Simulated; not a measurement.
Nudged elastic band run: Cl₂F₂H₄W

Input file:

```yaml
crystal:
  periodic: [false, false, false]
  atoms:
    - { symbol: W, position_ang: [-0.183075, -0.107723, -0.261218] }
    - { symbol: F, position_ang: [0.095079, -0.389933, 1.575286] }
    - { symbol: H, position_ang: [1.508744, -0.396348, -0.343485] }
    - { symbol: H, position_ang: [0.75416, 1.203265, -0.734301] }
    - { symbol: F, position_ang: [-1.739583, 0.831214, 0.372944] }
    - { symbol: H, position_ang: [0.630962, -1.604576, -0.27115] }
    - { symbol: Cl, position_ang: [-0.893421, -0.756209, -2.287075] }
    - { symbol: Cl, position_ang: [1.404397, 2.552221, 2.106434] }
    - { symbol: H, position_ang: [0.934738, 1.42039, 2.540365] }
basis:
  gaussian: { orbitals: def2-SVP }
hamiltonian:
  xc: pbe
neb:
  order_check: false
  images: 7
  f_tol: 0.05
  max_iterations: 53
  final_atoms:
    - { symbol: W, position_ang: [0.03965674, 0.22880858, -0.24176798] }
    - { symbol: F, position_ang: [0.41086531, 0.15408684, 2.15615311] }
    - { symbol: H, position_ang: [1.47621963, -0.5590292, 0.15755567] }
    - { symbol: H, position_ang: [-0.64544446, 1.48362295, 0.64881009] }
    - { symbol: F, position_ang: [-1.80947298, -0.25690582, -0.17019959] }
    - { symbol: H, position_ang: [-0.00588076, -1.35920586, 0.29972952] }
    - { symbol: Cl, position_ang: [0.19181188, 0.36654036, -2.47494467] }
    - { symbol: Cl, position_ang: [1.77567285, 1.85118046, 0.27381926] }
    - { symbol: H, position_ang: [1.07857278, 0.84320269, 2.04864459] }
  initial_path:
    images:
      - { positions_ang: [[-0.183075, -0.107723, -0.261218], [0.095079, -0.389933, 1.575286], [1.508744, -0.396348, -0.343485], [0.75416, 1.203265, -0.734301], [-1.739583, 0.831214, 0.372944], [0.630962, -1.604576, -0.27115], [-0.893421, -0.756209, -2.287075], [1.404397, 2.552221, 2.106434], [0.934738, 1.42039, 2.540365]] }
      - { positions_ang: [[-0.13974818, -0.08213621, -0.19212077], [0.08525587, -0.28185198, 1.73488329], [1.55892301, -0.30023511, -0.26660143], [0.56452963, 1.33100033, -0.55631367], [-1.76942152, 0.6238199, 0.29724709], [0.46942802, -1.6346715, -0.19018912], [-0.69031159, -0.58147378, -2.30860729], [1.50037303, 2.37603857, 1.77234464], [0.93297273, 1.30181077, 2.40715726]] }
      - { positions_ang: [[-0.09642135, -0.05654942, -0.12302354], [0.07543274, -0.17377095, 1.89448058], [1.60910202, -0.20412222, -0.18971785], [0.37489925, 1.45873566, -0.37832634], [-1.79926004, 0.4164258, 0.22155018], [0.30789404, -1.664767, -0.10922825], [-0.48720219, -0.40673855, -2.33013958], [1.59634906, 2.19985615, 1.43825528], [0.93120747, 1.18323154, 2.27394951]] }
      - { positions_ang: [[-0.05309453, -0.03096263, -0.05392632], [0.0656096, -0.06568993, 2.05407788], [1.65928104, -0.10800934, -0.11283428], [0.18526888, 1.58647099, -0.20033901], [-1.82909857, 0.2090317, 0.14585328], [0.14636007, -1.69486251, -0.02826737], [-0.28409278, -0.23200333, -2.35167188], [1.69232509, 2.02367372, 1.10416593], [0.9294422, 1.06465231, 2.14074177]] }
      - { positions_ang: [[-0.0097677, -0.00537584, 0.01517091], [0.05578647, 0.0423911, 2.21367517], [1.70946005, -0.01189645, -0.0359507], [-0.00436149, 1.71420633, -0.02235168], [-1.85893709, 0.0016376, 0.07015637], [-0.01517391, -1.72495801, 0.0526935], [-0.08098337, -0.0572681, -2.37320417], [1.78830112, 1.84749129, 0.77007657], [0.92767694, 0.94607308, 2.00753403]] }
      - { positions_ang: [[0.00258841, 0.05317026, -0.04906381], [0.14455618, 0.07031503, 2.19929465], [1.65114994, -0.14867964, 0.01242589], [-0.16463223, 1.65656048, 0.14543876], [-1.84657106, -0.06299825, 0.01006738], [-0.01285063, -1.63351997, 0.11445251], [-0.01278456, 0.04868401, -2.39863929], [1.78514405, 1.84841358, 0.64601224], [0.9654009, 0.92035549, 2.01781167]] }
      - { positions_ang: [[0.01494452, 0.11171637, -0.11329853], [0.23332589, 0.09823897, 2.18491414], [1.59283984, -0.28546282, 0.06080249], [-0.32490298, 1.59891464, 0.31322921], [-1.83420503, -0.12763411, -0.05002161], [-0.01052734, -1.54208193, 0.17621151], [0.05541426, 0.15463613, -2.42407442], [1.78198698, 1.84933588, 0.52194791], [1.00312486, 0.89463789, 2.02808931]] }
      - { positions_ang: [[0.02730063, 0.17026247, -0.17753326], [0.3220956, 0.12616291, 2.17053362], [1.53452973, -0.42224601, 0.10917908], [-0.48517372, 1.54126879, 0.48101965], [-1.82183901, -0.19226997, -0.1101106], [-0.00820405, -1.4506439, 0.23797052], [0.12361307, 0.26058824, -2.44950955], [1.77882992, 1.85025817, 0.39788359], [1.04084882, 0.86892029, 2.03836695]] }
      - { positions_ang: [[0.03965674, 0.22880858, -0.24176798], [0.41086531, 0.15408684, 2.15615311], [1.47621963, -0.5590292, 0.15755567], [-0.64544446, 1.48362295, 0.64881009], [-1.80947298, -0.25690582, -0.17019959], [-0.00588076, -1.35920586, 0.29972952], [0.19181188, 0.36654036, -2.47494467], [1.77567285, 1.85118046, 0.27381926], [1.07857278, 0.84320269, 2.04864459]] }
```

Command:

```bash
$ dft run input.yaml --threads 2 --pin off --max-ram 3072MiB --backend cpu --events-out ev --progress --plain --runs-dir out
```

Output, in part (warnings, iteration lines, the closing report on the highest movable image, with atoms numbered from 0):

```
NEB end point (image 0): max|allowed force component| = 2.456e-2 eV/Å (the criterion of neb.relax_end_points is 1.000e-2)
NEB end point (image 8): max|allowed force component| = 1.273e-2 eV/Å (the criterion of neb.relax_end_points is 1.000e-2)
NEB iter   1: max|band force component| = 5.717e0 eV/Å  barrier→ = 5.0753 eV  barrier← = 4.8866 eV  Δτ_max = 0.2000 Å  (528 SCF iters)
NEB iter   2: max|band force component| = 2.587e0 eV/Å  barrier→ = 3.0743 eV  barrier← = 2.8856 eV  Δτ_max = 0.2000 Å  (299 SCF iters)
NEB iter   3: max|band force component| = 1.973e0 eV/Å  barrier→ = 2.1888 eV  barrier← = 2.0001 eV  Δτ_max = 0.1973 Å  (287 SCF iters)
NEB iter   4: max|band force component| = 1.621e0 eV/Å  barrier→ = 2.1096 eV  barrier← = 1.9208 eV  Δτ_max = 0.2000 Å  (277 SCF iters)
NEB iter   5: max|band force component| = 3.045e0 eV/Å  barrier→ = 1.4135 eV  barrier← = 1.2248 eV  Δτ_max = 0.1027 Å  (276 SCF iters)
NEB iter   6: max|band force component| = 2.166e0 eV/Å  barrier→ = 1.2664 eV  barrier← = 1.0776 eV  Δτ_max = 0.1004 Å  (267 SCF iters)
NEB iter   7: max|band force component| = 1.639e0 eV/Å  barrier→ = 1.3081 eV  barrier← = 1.1194 eV  Δτ_max = 0.1018 Å  (262 SCF iters)
NEB iter   8: max|band force component| = 1.036e0 eV/Å  barrier→ = 1.3236 eV  barrier← = 1.1349 eV  Δτ_max = 0.0505 Å  (269 SCF iters)
NEB iter   9: max|band force component| = 5.657e-1 eV/Å  barrier→ = 1.3131 eV  barrier← = 1.1243 eV  Δτ_max = 0.0505 Å  (240 SCF iters)
NEB iter  10: max|band force component| = 7.316e-1 eV/Å  barrier→ = 1.3096 eV  barrier← = 1.1209 eV  Δτ_max = 0.0251 Å  (249 SCF iters)
NEB iter  11: max|band force component| = 7.257e-1 eV/Å  barrier→ = 1.3131 eV  barrier← = 1.1244 eV  Δτ_max = 0.0508 Å  (231 SCF iters)
NEB iter  12: max|band force component| = 6.980e-1 eV/Å  barrier→ = 1.3010 eV  barrier← = 1.1122 eV  Δτ_max = 0.1045 Å  (245 SCF iters)
NEB iter  13: max|band force component| = 1.105e0 eV/Å  barrier→ = 1.2159 eV  barrier← = 1.0272 eV  Δτ_max = 0.0502 Å  (251 SCF iters)
NEB iter  14: max|band force component| = 8.647e-1 eV/Å  barrier→ = 1.1514 eV  barrier← = 0.9627 eV  Δτ_max = 0.0503 Å  (230 SCF iters)
NEB iter  15: max|band force component| = 7.085e-1 eV/Å  barrier→ = 1.0653 eV  barrier← = 0.8766 eV  Δτ_max = 0.0503 Å  (240 SCF iters)
NEB iter  16: max|band force component| = 5.010e-1 eV/Å  barrier→ = 0.9839 eV  barrier← = 0.7952 eV  CI = image 6  Δτ_max = 0.0503 Å  (230 SCF iters)
NEB iter  17: max|band force component| = 5.019e-1 eV/Å  barrier→ = 0.9491 eV  barrier← = 0.7604 eV  CI = image 6  Δτ_max = 0.0503 Å  (232 SCF iters)
NEB iter  18: max|band force component| = 5.573e-1 eV/Å  barrier→ = 0.9229 eV  barrier← = 0.7342 eV  CI = image 6  Δτ_max = 0.0503 Å  (233 SCF iters)
NEB iter  19: max|band force component| = 6.479e-1 eV/Å  barrier→ = 0.9047 eV  barrier← = 0.7159 eV  CI = image 6  Δτ_max = 0.1008 Å  (232 SCF iters)
NEB iter  20: max|band force component| = 8.656e-1 eV/Å  barrier→ = 0.8695 eV  barrier← = 0.6808 eV  CI = image 6  Δτ_max = 0.0502 Å  (237 SCF iters)
NEB iter  21: max|band force component| = 8.760e-1 eV/Å  barrier→ = 0.8543 eV  barrier← = 0.6655 eV  CI = image 6  Δτ_max = 0.1019 Å  (227 SCF iters)
NEB iter  22: max|band force component| = 1.142e0 eV/Å  barrier→ = 0.9007 eV  barrier← = 0.7120 eV  CI = image 6  Δτ_max = 0.2000 Å  (244 SCF iters)
NEB iter  23: max|band force component| = 5.731e-1 eV/Å  barrier→ = 0.9985 eV  barrier← = 0.8098 eV  CI = image 6  Δτ_max = 0.2000 Å  (251 SCF iters)
NEB iter  24: max|band force component| = 1.071e0 eV/Å  barrier→ = 0.8856 eV  barrier← = 0.6969 eV  CI = image 6  Δτ_max = 0.0998 Å  (245 SCF iters)
NEB iter  25: max|band force component| = 9.962e-1 eV/Å  barrier→ = 0.8216 eV  barrier← = 0.6329 eV  CI = image 6  Δτ_max = 0.0992 Å  (235 SCF iters)
NEB iter  26: max|band force component| = 5.242e-1 eV/Å  barrier→ = 0.7814 eV  barrier← = 0.5927 eV  CI = image 6  Δτ_max = 0.1946 Å  (259 SCF iters)
NEB iter  27: max|band force component| = 5.745e-1 eV/Å  barrier→ = 0.7743 eV  barrier← = 0.5856 eV  CI = image 6  Δτ_max = 0.1005 Å  (243 SCF iters)
NEB iter  28: max|band force component| = 5.450e-1 eV/Å  barrier→ = 0.8059 eV  barrier← = 0.6172 eV  CI = image 6  Δτ_max = 0.1001 Å  (243 SCF iters)
NEB iter  29: max|band force component| = 7.286e-1 eV/Å  barrier→ = 0.8179 eV  barrier← = 0.6292 eV  CI = image 6  Δτ_max = 0.1001 Å  (239 SCF iters)
NEB iter  30: max|band force component| = 8.329e-1 eV/Å  barrier→ = 0.7991 eV  barrier← = 0.6104 eV  CI = image 6  Δτ_max = 0.1972 Å  (243 SCF iters)
NEB iter  31: max|band force component| = 2.759e0 eV/Å  barrier→ = 0.7887 eV  barrier← = 0.6000 eV  CI = image 7  Δτ_max = 0.2000 Å  (248 SCF iters)
NEB iter  32: max|band force component| = 2.913e0 eV/Å  barrier→ = 1.2242 eV  barrier← = 1.0354 eV  CI = image 7  Δτ_max = 0.2000 Å  (259 SCF iters)
NEB iter  33: max|band force component| = 2.426e0 eV/Å  barrier→ = 1.5636 eV  barrier← = 1.3749 eV  CI = image 7  Δτ_max = 0.1990 Å  (254 SCF iters)
NEB iter  34: max|band force component| = 1.971e0 eV/Å  barrier→ = 1.9748 eV  barrier← = 1.7861 eV  CI = image 7  Δτ_max = 0.2000 Å  (258 SCF iters)
NEB iter  35: max|band force component| = 2.755e0 eV/Å  barrier→ = 2.3654 eV  barrier← = 2.1767 eV  CI = image 7  Δτ_max = 0.1006 Å  (250 SCF iters)
NEB iter  36: max|band force component| = 3.275e0 eV/Å  barrier→ = 2.4783 eV  barrier← = 2.2896 eV  CI = image 7  Δτ_max = 0.2000 Å  (240 SCF iters)
NEB iter  37: max|band force component| = 3.320e0 eV/Å  barrier→ = 1.9913 eV  barrier← = 1.8025 eV  CI = image 7  Δτ_max = 0.1934 Å  (257 SCF iters)
NEB iter  38: max|band force component| = 2.420e0 eV/Å  barrier→ = 1.2390 eV  barrier← = 1.0503 eV  CI = image 7  Δτ_max = 0.2000 Å  (262 SCF iters)
NEB iter  39: max|band force component| = 1.771e0 eV/Å  barrier→ = 0.9699 eV  barrier← = 0.7812 eV  CI = image 7  Δτ_max = 0.1999 Å  (242 SCF iters)
NEB iter  40: max|band force component| = 1.376e0 eV/Å  barrier→ = 0.8805 eV  barrier← = 0.6918 eV  CI = image 7  Δτ_max = 0.2000 Å  (260 SCF iters)
NEB iter  41: max|band force component| = 5.910e-1 eV/Å  barrier→ = 0.8031 eV  barrier← = 0.6144 eV  CI = image 7  Δτ_max = 0.2000 Å  (243 SCF iters)
NEB iter  42: max|band force component| = 5.795e-1 eV/Å  barrier→ = 0.7141 eV  barrier← = 0.5254 eV  CI = image 7  Δτ_max = 0.1269 Å  (249 SCF iters)
NEB iter  43: max|band force component| = 2.891e-1 eV/Å  barrier→ = 0.6711 eV  barrier← = 0.4823 eV  CI = image 7  Δτ_max = 0.1631 Å  (240 SCF iters)
NEB iter  44: max|band force component| = 2.656e-1 eV/Å  barrier→ = 0.6578 eV  barrier← = 0.4691 eV  CI = image 7  Δτ_max = 0.0877 Å  (238 SCF iters)
NEB iter  45: max|band force component| = 1.531e-1 eV/Å  barrier→ = 0.6430 eV  barrier← = 0.4543 eV  CI = image 7  Δτ_max = 0.0494 Å  (231 SCF iters)
NEB iter  46: max|band force component| = 8.057e-2 eV/Å  barrier→ = 0.6418 eV  barrier← = 0.4531 eV  CI = image 7  Δτ_max = 0.0131 Å  (228 SCF iters)
NEB iter  47: max|band force component| = 4.593e-2 eV/Å  barrier→ = 0.6415 eV  barrier← = 0.4528 eV  CI = image 7  Δτ_max = 0.0000 Å  (460 SCF iters)
Total energy: -32345.31787189 eV, -1188.6685073481 hartree
Atom 0 at     0.143975     0.281014    -0.266609 Å, force    -0.015739    -0.006654    -0.015607 eV/Å
Atom 1 at     0.265318     0.405852     2.259966 Å, force     0.004163     0.001705    -0.001845 eV/Å
Atom 2 at     1.164192    -0.824428     0.487859 Å, force    -0.005787     0.010998     0.003546 eV/Å
Atom 3 at    -0.765396     1.562520     0.434559 Å, force     0.006075     0.008030     0.004419 eV/Å
Atom 4 at    -1.583281    -0.385641     0.278651 Å, force     0.012231     0.000770     0.009181 eV/Å
Atom 5 at     0.079261    -1.415196    -0.471204 Å, force     0.001997    -0.011611    -0.004969 eV/Å
Atom 6 at     0.225710     0.459926    -2.498963 Å, force     0.004113     0.001324    -0.001109 eV/Å
Atom 7 at     1.984145     1.657196     0.243775 Å, force    -0.005069    -0.004349     0.010897 eV/Å
Atom 8 at     0.998076     1.011059     2.229766 Å, force    -0.001986    -0.000212    -0.004513 eV/Å
Dipole moment:     0.376066     0.179188     0.014826 e Å
```

The run converged. The profile has 3 maxima (images 3, 5, 7) with wells between them (images 4, 6): this band takes more than one step, which may be the mechanism or a detour left from its start path. A vibrational analysis at the climbing image gives one clearly imaginary mode, 391i cm⁻¹: a first-order saddle point. The orbitals stay closed-shell, which can raise the energy where a bond breaks towards radicals; this wasn't checked here.

Final band (atoms are numbered from 1 in the order of the input):

```json
{"image": "0", "path coordinate (Å)": "0.00", "energy (kcal/mol)": "0.0", "Cl8–H9 (Å)": "1.30", "W1–Cl8 (Å)": "3.90", "F2–H9 (Å)": "2.22"}
{"image": "1", "path coordinate (Å)": "1.28", "energy (kcal/mol)": "1.4", "Cl8–H9 (Å)": "1.35", "W1–Cl8 (Å)": "2.77", "F2–H9 (Å)": "1.66"}
{"image": "2", "path coordinate (Å)": "2.55", "energy (kcal/mol)": "4.4", "Cl8–H9 (Å)": "2.09", "W1–Cl8 (Å)": "2.42", "F2–H9 (Å)": "0.96"}
{"image": "3", "path coordinate (Å)": "3.83", "energy (kcal/mol)": "6.2", "Cl8–H9 (Å)": "1.96", "W1–Cl8 (Å)": "2.49", "F2–H9 (Å)": "0.98"}
{"image": "4", "path coordinate (Å)": "5.10", "energy (kcal/mol)": "3.6", "Cl8–H9 (Å)": "2.00", "W1–Cl8 (Å)": "2.54", "F2–H9 (Å)": "0.98"}
{"image": "5", "path coordinate (Å)": "6.38", "energy (kcal/mol)": "10.9", "Cl8–H9 (Å)": "1.97", "W1–Cl8 (Å)": "2.49", "F2–H9 (Å)": "0.99"}
{"image": "6", "path coordinate (Å)": "7.65", "energy (kcal/mol)": "9.0", "Cl8–H9 (Å)": "2.21", "W1–Cl8 (Å)": "2.34", "F2–H9 (Å)": "0.96"}
{"image": "7", "path coordinate (Å)": "8.93", "energy (kcal/mol)": "14.8", "Cl8–H9 (Å)": "2.31", "W1–Cl8 (Å)": "2.35", "F2–H9 (Å)": "0.95"}
{"image": "8", "path coordinate (Å)": "10.14", "energy (kcal/mol)": "4.4", "Cl8–H9 (Å)": "2.16", "W1–Cl8 (Å)": "2.43", "F2–H9 (Å)": "0.97"}
```

Time of the run: 17 min on 2 threads of Intel(R) Xeon(R) Platinum 8259CL CPU @ 2.50GHz (Skylake/Cascade Lake), with other jobs on the host, peak memory 0.2 GiB.
